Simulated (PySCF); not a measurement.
**C5H4OS: core ionisation energies**

C5H4OS.
Numbering: `[O:1]=[CH:2][c:3]1[cH:4][cH:5][s:6][cH:7]1`

Cartesian coordinates in Å at the PBE0-D3(BJ)/def2-SVP level; atoms count from 1:
```xyz
11
C5H4OS angstrom
O     -2.674    0.504    0.600
C     -1.844   -0.295    0.242
C     -0.414    0.004    0.072
C      0.576   -0.940   -0.340
C      1.825   -0.388   -0.411
S      1.799    1.278    0.024
C      0.121    1.255    0.304
H     -2.127   -1.354    0.008
H      0.361   -1.984   -0.573
H      2.761   -0.867   -0.693
H     -0.425    2.141    0.626
```

Method: delta-SCF UKS SCAN, pcX-2 on the ionised atom, pcseg-1 elsewhere, spin-free X2C (PySCF 2.14.0). Vertical ΔSCF values, vacuum level as zero.

List the computed XPS lines with their assignment.

| atom(s) | environment | level | binding energy (eV) | above the level's lowest (eV) | count |
| --- | --- | --- | --- | --- | --- |
| C3 | substituted aromatic carbon | C 1s | 290.86 | 0.00 | 1 |
| C4 | aromatic CH carbon | C 1s | 290.90 | +0.04 | 1 |
| C7 | aromatic CH next to a ring sulfur | C 1s | 291.09 | +0.23 | 1 |
| C5 | aromatic CH next to a ring sulfur | C 1s | 291.15 | +0.29 | 1 |
| C2 | aldehyde carbon | C 1s | 293.13 | +2.27 | 1 |
| O1 | aldehyde oxygen | O 1s | 537.32 | 0.00 | 1 |
| S6 | thiophene-type sulfur | S 1s | 2478.48 | 0.00 | 1 |

The listed C 1s values span 2.27 eV, from C3 (bonded to 2 C (aromatic in the SMILES) and C) to C2 (bonded to O (double bond), C and H). The values 290.86 and 290.90 eV lie too close for their order to be trusted.

Which photon wavelength matches the S 1s of S6 threshold?

λ = hc/E = 12398.42 eV Å / 2478.48 eV = 5.002 Å.

Not every level is listed. Geometry: PBE0-D3(BJ)/def2-SVP, one conformer, isolated molecule.

Run time: the PySCF run behind this (11 atoms in its input) took 95 s on one thread (processor not recorded).
